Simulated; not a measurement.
`[SiH3][O][Ga]([Br])[Br]` + `CC(=O)OC(C)C` → `CC(C)[O][Ga]([Br])[O][SiH3]` + `CC(=O)Br`  (formal exchange of groups at a Ga–Br bond)

Program: an electronic-structure code. Geometries: PBE0-D4/def2-TZVP. ΔE: electronic, gas phase. CBS: MP2 limit from def2 TZ/QZ plus the TZ coupled-cluster correction, frozen cores. DFT in def2-TZVPP. For Br, Ga outer-core shells are correlated without core-valence functions, which leaves a few kJ/mol of doubt a bond. Scalar relativity is left out up to krypton. Each species was taken in one conformer, which may not be the lowest.

```tsv
level	ΔE (kJ/mol)
r2SCANh-D4	116.9
HF/CBS(def2)	148.9
```

Task: What does CCSD(T)/CBS give? (Estimate.)

Result: The calculation gave: +112.6 kJ/mol. The listed levels differ from it by 4.3, 36.3 kJ/mol.

Largest T1 diagnostic among the species: 0.013.

Leaving LDA and LC-ωPBE aside and taking each functional with its dispersion term where it has one, the values, not all of them listed here, spread over 35.6 kJ/mol, from BLYP-D4 to BHLYP-D4. LDA lies +10.1 kJ/mol from PBE without D4. From BLYP to BHLYP (50 % exact exchange), in def2-TZVPP and without D4, ΔE moves by +33.8 kJ/mol. In def2-TZVPP, CCSD(T) changes the Hartree–Fock value by −38.4 kJ/mol (the triples alone add −6.2 kJ/mol) and MP2 changes it by −43.6 kJ/mol.

CCSD(T)/CBS has its own doubt, a few kJ/mol and more with outer-core shells, so smaller differences from it don't rank the levels.

Wall-clock times of runs on species here: PBE0-D4/def2-TZVP vibrational analysis (2 runs), 48 to 65 s each. They ran on 2 to 4 threads of Intel Xeon Platinum 8375C (where recorded), plus one NVIDIA H100 GPU for one of the runs. Some shared hosts and GPUs; development build.
